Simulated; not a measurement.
Dynamic dipole polarisability and lines of the californium ion Cf19+, [Xe] 4f14 5d10 6s1. Calculated with a radial shooting solver on a logarithmic mesh with Libxc functionals: scalar-relativistic Kohn-Sham, LB94 model potential, spin-polarised, spherical densities, finite nucleus; open shells are filled with parallel spins first (spin-orbit coupling, left out, can overturn this in heavy ions); Fermi nuclear charge, rms radius of each element as measured or else 0.836 A^(1/3) + 0.57 fm. Time-dependent linear response with the Hartree and adiabatic LDA kernel, continuum included through the Sternheimer equations, no spin-orbit coupling, so fine structure and intercombination lines are absent. Lines are the poles of the dipole polarisability below minus the highest occupied eigenvalue, found on a grid refined at the orbital gaps; the lowest seven at most are given, and weak or close lines can be missed. The first line takes the name of the lowest orbital gap if no other gap lies below it; otherwise a line is named after a gap within 0.6 % of it, if that gap stands alone.

photon energy (eV),alpha (bohr^3)
0,0.5919
19.848,0.6292
46.311,1.102
72.775,0.08837
99.238,0.4151
125.70,0.6797

Lines (eV, oscillator strength): 56.284 (22.03 nm, 6s-6p), f = 0.989; 168.24 (7.369 nm, unassigned), f = 4.40; 173.45 (7.148 nm, unassigned), f = 7.78; 184.72 (6.712 nm, 6s-7p), f = 0.529; 258.38 (4.799 nm, unassigned), f = 0.258. Higher lines, where found, are left out when the end of the mesh affects them. Those listed give 93 % of the static polarisability (sum of f/w^2). Orbital energy gaps for comparison: 6s-6p 54.918 eV; 5d-5f down 141.01 eV; 5d-5f 141.28 eV; 5d-6p down 169.69 eV; 5d-6p 170.10 eV.

Time and hardware: the calculation behind this needed 22 s (wall time) on one thread (processor not recorded).
